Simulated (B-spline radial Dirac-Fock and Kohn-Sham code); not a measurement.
## Ionisation of each subshell: Cm⁹⁺

System: the Cm⁹⁺ ion in the configuration [Xe] 4f14 5d10 5f5 6s2 6p2; nuclear rms radius 5.8153 fm (A = 247).

Input of the calculation (task.json; shells as n, l, electrons):

```json
{"items": [{
  "Z": 96,
  "q": 9,
  "cfg": [[1, 0, 2], [2, 0, 2], [2, 1, 6], [3, 0, 2], [3, 1, 6], [3, 2, 10], [4, 0, 2], [4, 1, 6], [4, 2, 10], [4, 3, 14], [5, 0, 2], [5, 1, 6], [5, 2, 10], [5, 3, 5], [6, 0, 2], [6, 1, 2]],
  "A": 247,
  "rrms": 5.8153,
  "do": ["binding"]
}]}
```

Run with: `python xray_run.py task.json out`

Calculated with a radial finite-basis atomic code, using Dirac-Fock ΔSCF + Breit + QED. Correlation and solid-state effects are left out. Energies are counted from the vacuum level.

All terms are in eV, carry their sign (relaxation lowers the binding energy) and add up to the binding energy; ⟨r⟩ is the mean radius of the orbital in the initial state.

```tsv
subshell	−ε (Koopmans)	relaxation	Gaunt	retardation	QED	binding energy	⟨r⟩ (bohr)
K	129335.9	-105.12	-617.36	59.99	-298.46	128375.0	0.013
L1	24859.6	-61.58	-76.82	6.07	-50.79	24676.5	0.053
L2	23986.7	-67.73	-129.07	11.88	-5.05	23796.7	0.043
L3	19242.3	-60.77	-79.89	19.50	-6.87	19114.3	0.053
M1	6549.6	-33.70	-15.52	1.25	-11.93	6489.7	0.138
M2	6151.9	-35.42	-25.93	1.92	-1.55	6090.9	0.129
M3	5035.9	-31.59	-15.54	4.00	-1.87	4990.9	0.148
M4	4416.3	-35.46	-11.57	1.16	0.81	4371.2	0.128
M5	4197.1	-34.23	-8.16	1.26	0.27	4156.3	0.134
N1	1855.8	-14.41	-3.68	0.30	-3.21	1834.8	0.298
N2	1672.8	-14.64	-6.22	0.44	-0.34	1652.1	0.296
N3	1371.9	-12.67	-3.36	0.98	-0.44	1356.4	0.332
N4	1082.0	-13.04	-1.99	0.17	0.25	1067.4	0.328
N5	1027.2	-12.47	-1.16	0.20	0.11	1013.9	0.338
N6	644.7	-13.49	-0.02	-0.10	0.23	631.4	0.324
N7	630.1	-13.18	0.36	-0.09	0.18	617.4	0.329
O1	536.3	-4.57	-0.87	0.07	-0.82	530.1	0.617
O2	460.2	-4.37	-1.42	0.09	-0.06	454.5	0.639
O3	385.3	-3.49	-0.70	0.23	-0.09	381.3	0.713
O4	270.3	-2.95	-0.29	0.02	0.07	267.1	0.780
O5	258.7	-2.71	-0.12	0.03	0.04	256.0	0.805
O6,7	135.2	-1.48	0.11	-0.02	0.04	133.8	1.037
P1	178.6	-0.68	-0.21	0.01	-0.21	177.5	1.266
P2,3	143.4	-0.43	-0.22	0.04	-0.01	142.7	1.502
```

For the deepest level, K (1s), the Breit terms make up -0.434 % of the binding energy, QED -0.232 % and orbital relaxation -0.082 %.

Going to the tabulated ground configuration of the next ion removes an electron from O6,7 (5f), computed at 133.8 eV. NIST lists 144 ± 7 eV as the ionisation energy of this species (theoretical), +10.17 eV from the computed value. Where a p, d or f shell is open in either ion the computed value averages over both j values and all terms, while the table refers to the lowest levels; that difference holds spin-orbit splitting (largest in heavy or highly charged ions), term energies where several electrons share open shells, and correlation, and it can reach 10 % or more.
